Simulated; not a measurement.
Cost and result for the atomization energy of `CC#[C][Zn][Cl]` (8 atoms, 7 bonds).

The species carries charge 0 and has multiplicity 1. For Zn the d shell is correlated and the shells below it are frozen. Scalar relativity is left out up to krypton. The geometry is a stationary point of PBE0-D4/def2-TZVP. Program: an electronic-structure code. All runs use 4 threads of an Arm Neoverse V2 on a shared host. Times are those of one run each, without the atoms' runs, and a repeat can differ threefold. Electronic energies, without spin–orbit coupling; frozen cores. CCSD(T)/CBS adds CCSD(T) − MP2 in def2-TZVPP to the MP2 limit, and its time is that of the two runs behind it. T1 = 0.014. With those shells the extrapolation isn't a true limit. B3LYP takes the VWN-RPA correlation (the form of Gaussian; ORCA's B3LYP/G).

CCSD(T)/CBS is a level of theory with its own doubt, some kJ/mol a heavy atom from the limit and from the frozen cores, so smaller differences don't rank the functionals.

```
                             level  functions  wall time  atomization (kJ/mol)  difference from CCSD(T)/CBS  per bond
            LDA (SPW92)/def2-TZVPP        241      1.3 s                3535.3                        469.0      67.0
                BLYP-D4/def2-TZVPP        241      2.2 s                3038.2                        -28.1      -4.0
                PBE0-D4/def2-TZVPP        241      3.2 s                3107.0                         40.7       5.8
           CAM-B3LYP-D4/def2-TZVPP        241      3.7 s                3068.8                          2.5       0.4
                  CCSD(T)/def2-SVP        106      4.6 s                2925.5                       -140.8     -20.1
r2SCAN-D4/def2-TZVPP (with forces)        241      4.8 s                3103.0                         36.7       5.3
 B3LYP-D4/def2-TZVPP (with forces)        241      5.5 s                3045.1                        -21.2      -3.0
               PBE-QIDH/def2-TZVPP        241      5.5 s                3098.0                         31.7       4.5
                 B97M-V/def2-TZVPP        241        9 s                3075.7                          9.4       1.3
  ωB97M-V/def2-TZVPP (with forces)        241       11 s                3081.8                         15.5       2.2
                    MP2/def2-QZVPP        431       17 s                3142.7                         76.4      10.9
                CCSD(T)/def2-TZVPP        241    2.4 min                2991.5                        -74.8     -10.7
                 CCSD(T)/CBS(def2)          –    2.7 min                3066.3                          0.0       0.0
```

From PBE to PBE0 (25 % exact exchange), in def2-TZVPP and without D4, the atomization energy moves by −51.0 kJ/mol: exact exchange takes away binding that semilocal exchange gives to molecules. At CCSD(T), def2-SVP lies −140.8 kJ/mol from the extrapolated value and def2-TZVPP −74.7 kJ/mol: correlation converges slowly with the basis, and small sets miss more of it in the bonded molecule than in its fragments. The D4 term adds +23.8 kJ/mol with B3LYP and +12.5 kJ/mol with PBE0; it sums over pairs of atoms, weighted by their polarisabilities, and B3LYP, whose exchange is more repulsive, gets the larger term.
